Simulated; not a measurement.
Values are calculated unless marked as measured or tabulated.
Br3+, 32 electrons, occupied as [Ar] 3d10 4s2 4p2.

Level of theory: Dirac Kohn-Sham, PBE, spin-unpolarised, spherical densities, finite nucleus; open shells are shared between the two j in proportion to 2j + 1; Fermi nuclear charge, rms radius 4.1629 fm (a radial shooting solver on a logarithmic mesh with Libxc functionals).

Energy parts (eV):
total: -70859.081
kinetic: 72663.346
electron-nucleus: -169937.331
Hartree: 28893.187
exchange-correlation: -2478.283

Orbitals (lengths in bohr, moments of r in powers of bohr):
\begin{tabular}{lrrr}
orbital & occ. & eigenvalue (eV) & <r^2> \\ \hline
1s1/2 & 2 & -13352.62 & 0.002461 \\
2s1/2 & 2 & -1771.076 & 0.04230 \\
2p1/2 & 2 & -1598.796 & 0.03251 \\
2p3/2 & 4 & -1551.282 & 0.03396 \\
3s1/2 & 2 & -276.4191 & 0.3493 \\
3p1/2 & 2 & -216.4867 & 0.3628 \\
3p3/2 & 4 & -209.6410 & 0.3763 \\
3d3/2 & 4 & -105.6815 & 0.4233 \\
3d5/2 & 6 & -104.5900 & 0.4290 \\
4s1/2 & 2 & -54.1935 & 2.708 \\
4p1/2 & 0.666667 & -40.3766 & 3.481 \\
4p3/2 & 1.33333 & -39.6452 & 3.585 \\
\end{tabular}

The highest occupied level is 4p3/2 at -39.645 eV. For comparison, the ionisation energy in NIST's Atomic Spectra Database is 47.78 eV (measured). In exact Kohn-Sham theory the highest level is minus the ionisation energy, but local and semilocal functionals leave it too shallow, through self-interaction and a potential that decays too fast; potentials with the right tail come closer. The density falls to 0.001 e/bohr^3 at r = 3.29 bohr.

Beside tabulated values, note that spin-unpolarised runs miss the spin-polarisation part of the exchange energy of open shells.

The run behind this took 0.1 s of wall time on one thread (processor not recorded).
